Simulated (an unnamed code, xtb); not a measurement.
One start, two levels: C6H4, drawn as [CH]C(=C)C1=C=C1.

```xyz
10

C      0.0155    -0.1145     0.6087
C     -1.1883     0.2917     1.3870
C      0.9128    -0.9396     1.1433
C      0.1696     0.3628    -0.7656
C      0.8071     0.4299    -1.8941
C     -0.2806     1.1371    -1.9321
H     -2.0318    -0.3923     1.1569
H      1.7820    -1.2563     0.5795
H      0.7913    -1.3098     2.1540
H     -0.9774     1.7912    -2.4376
```
Charge 0, spin multiplicity 1.

With GFN2-xTB as run in xtb the first stationary point (minimum) lies 317.7 kJ/mol below the start; it rearranges (formed C2–C4), SMILES [CH2]C1=C[C@@]12[C]=C2 (connectivity only); point group C1.

Task: What does PBE-D3(BJ)/def2-TZVP, restricted (unnamed code) give from the same start?

Result: A different structure: the first stationary point (minimum) lies 419.7 kJ/mol below the start; it rearranges (lost C1–C4; formed C2–C4), SMILES C=[C]/C=C1[C]=C\1 (connectivity only: the bond lengths show an allene, C3=C1=C2, joined to a cyclopropenylidene ring with C4=C6 and the carbene at C5); point group Cs.
Bond lengths (Å): C1–C2 1.323, C1–C3 1.300, C2–C4 1.438, C2–H7 1.095, C3–H8 1.093, C3–H9 1.093, C4–C5 1.435, C4–C6 1.341, C5–C6 1.414, C6–H10 1.088; angles (°): C2–C1–C3 178.9, C1–C2–C4 120.7, C1–C2–H7 119.9, C4–C2–H7 119.5, C1–C3–H8 121.2, C1–C3–H9 121.2, H8–C3–H9 117.7, C2–C4–C5 147.7, C2–C4–C6 151.1, C5–C4–C6 61.2, C4–C5–C6 56.1, C4–C6–C5 62.7, C4–C6–H10 149.9, C5–C6–H10 147.4. PBE-D3(BJ): Another start of this set ends 130.2 kJ/mol lower at this level (C#CC=C=C=C; Cs). Bonds are judged by distance (1.2 times the sum of covalent radii, 1.32 for bridging hydrogen, 1.5 where pieces are held stiffly; atoms across a flat four-ring of two O, N, S or halogen bridges, and doubly bridged s-block atoms, are not joined).
